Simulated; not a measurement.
**Molecular dynamics of CH7BClN**

Input file:

```yaml
crystal:
  periodic: [false, false, false]
  atoms:
    - { symbol: B, position_ang: [-0.175134, -0.274293, 0.335564] }
    - { symbol: H, position_ang: [-1.26144, 0.461675, 0.842934] }
    - { symbol: H, position_ang: [0.760394, 0.312112, 0.815784] }
    - { symbol: Cl, position_ang: [-0.373454, -0.19041, -1.477151] }
    - { symbol: "N", position_ang: [-0.473978, -1.625908, 1.022703] }
    - { symbol: H, position_ang: [-1.064009, -2.245488, 0.461158] }
    - { symbol: C, position_ang: [0.573771, -2.330164, 1.761344] }
    - { symbol: H, position_ang: [0.142293, -3.150507, 2.359301] }
    - { symbol: H, position_ang: [1.35004, -2.749191, 1.090983] }
    - { symbol: H, position_ang: [1.06404, -1.625594, 2.450429] }
    - { symbol: H, position_ang: [-1.237523, -0.423034, 1.266251] }
basis:
  gaussian: { orbitals: "6-31G*" }
hamiltonian:
  xc: pbe
  dispersion: d4
md:
  timestep: 0.5
  n_steps: 200
  ensemble: nve
  temperature: 300.0
  initial_velocities: maxwell_boltzmann
  seed: 9734
```

Launched with:

```bash
$ dft run input.yaml --threads 1 --pin off --max-ram 2048MiB --backend cpu --events-out ev --progress --plain --runs-dir out
```

It starts at the highest image of a converged band. Of that band: The profile has 3 maxima (images 1, 3, 5) with wells between them (images 2, 4): this band takes more than one step, which may be the mechanism or a detour left from its start path. Neighbouring images differ by up to 1.8 eV, so the band resolves the path poorly. A vibrational analysis at the climbing image gives one clearly imaginary mode, 1221i cm⁻¹: a first-order saddle point.

Output, in part (step lines, the closing report, with atoms numbered from 0):

```
md step     0: t =     0.00 fs  T =   300.0 K  F+E_penalty+E_count = -15829.52431246 eV  E_kin = 0.349002 eV  conserved = -15829.17531046 eV  (27 SCF iters)
[... lines left out ...]
Total energy: -15830.52283745 eV, -581.7609839625 hartree
Atom 0 at     0.615870    -0.842889    -0.046321 Å, force     0.884527     0.641822     0.745157 eV/Å
Atom 1 at    -6.978815     5.888042     0.944008 Å, force    -1.631310     0.372630     0.036298 eV/Å
Atom 2 at     1.641229    -0.166004     0.264872 Å, force    -1.214192    -0.434864    -0.284529 eV/Å
Atom 3 at    -0.543760    -0.120224    -1.304841 Å, force     0.920692    -0.841587     0.655501 eV/Å
Atom 4 at     0.381134    -2.092346     0.608424 Å, force    -0.507101     1.221961    -0.650180 eV/Å
Atom 5 at    -0.315634    -2.612607     0.073372 Å, force    -0.402059    -0.337744     0.405316 eV/Å
Atom 6 at     0.379307    -2.407788     2.062933 Å, force    -1.036445    -0.379573    -1.356265 eV/Å
Atom 7 at    -0.576660    -2.065044     2.551446 Å, force     0.640561    -0.203515    -0.236786 eV/Å
Atom 8 at     0.461534    -3.494558     2.121877 Å, force    -0.125915    -0.381618     0.371521 eV/Å
Atom 9 at     1.229455    -2.001937     2.568235 Å, force     0.839874     0.715193     0.350305 eV/Å
Atom 10 at    -7.766101     6.067968     0.961644 Å, force     1.631368    -0.372705    -0.036338 eV/Å
Dipole moment:    -0.031919    -0.463086     0.449161 e Å
```

The steps, from the saved trajectory:

```
time (fs)  T (K)  potential energy less start (eV)  conserved less start (meV/atom)
        0    300                             0.000                             0.00
        3    120                             0.213                             0.30
        6    221                             0.092                             0.08
        9    212                             0.105                             0.24
       12    446                            -0.169                             0.13
       15    622                            -0.372                             0.22
       18    897                            -0.695                            -0.04
       21    990                            -0.803                             0.02
       24   1028                            -0.844                             0.27
       27   1193                            -1.038                             0.11
       30   1216                            -1.064                             0.16
       33   1309                            -1.175                            -0.03
       36   1178                            -1.019                             0.28
       39   1336                            -1.204                             0.10
       42   1340                            -1.207                             0.17
       45   1438                            -1.324                            -0.03
       48   1315                            -1.179                             0.20
       51   1380                            -1.255                             0.17
       54   1389                            -1.265                             0.21
       57   1505                            -1.402                             0.03
       60   1547                            -1.450                             0.00
       63   1502                            -1.397                             0.21
       66   1498                            -1.391                             0.20
       69   1453                            -1.339                             0.22
       72   1552                            -1.457                            -0.05
       75   1493                            -1.387                             0.09
       78   1454                            -1.341                             0.16
       81   1394                            -1.270                             0.26
       84   1420                            -1.302                             0.09
       87   1346                            -1.216                             0.03
       90   1236                            -1.089                             0.07
       93   1128                            -0.960                             0.24
       96   1148                            -0.985                             0.18
       99   1182                            -1.026                             0.04
```

The run went to its last step. The conserved energy stayed within 0.38 meV per atom of its start (net change 0.17 meV per atom), so the integration is sound. The kinetic energy rose, since the run started high on the potential surface and went downhill. It ends in pieces (CH5BClN + H2), so much of that is their flight and rotation, not heat. A run of 0.1 ps of so small a system gives no equilibrium averages. The orbitals stay closed-shell, which can raise the energy where a bond breaks towards radicals; this wasn't checked here.

Between its relaxed ends the band would form H2–H11 and break B1–H2, N5–H11. These pairs go: H2–H11 0.98 → 0.81 Å, B1–H2 1.41 → 10.20 Å, N5–H11 1.45 → 11.54 Å. In the last frame they stand as after the step (other bonds may differ from the relaxed reactants and products). Also parted: B1–H11 1.42 → 10.91 Å. It ends as CH5BClN + H2. Pairs count as bonded within 1.25 times the sum of covalent radii (0.12 Å more for H–H).

Last frame:

```xyz
11
Properties=species:S:1:pos:R:3
B 0.616 -0.843 -0.046
H -6.979 5.888 0.944
H 1.641 -0.166 0.265
Cl -0.544 -0.120 -1.305
N 0.381 -2.092 0.608
H -0.316 -2.613 0.073
C 0.379 -2.408 2.063
H -0.577 -2.065 2.551
H 0.462 -3.495 2.122
H 1.230 -2.002 2.568
H -7.766 6.068 0.962
```

The run took 8.2 min on 1 thread of Arm Neoverse V1, on a shared host, peak memory 0.13 GiB.
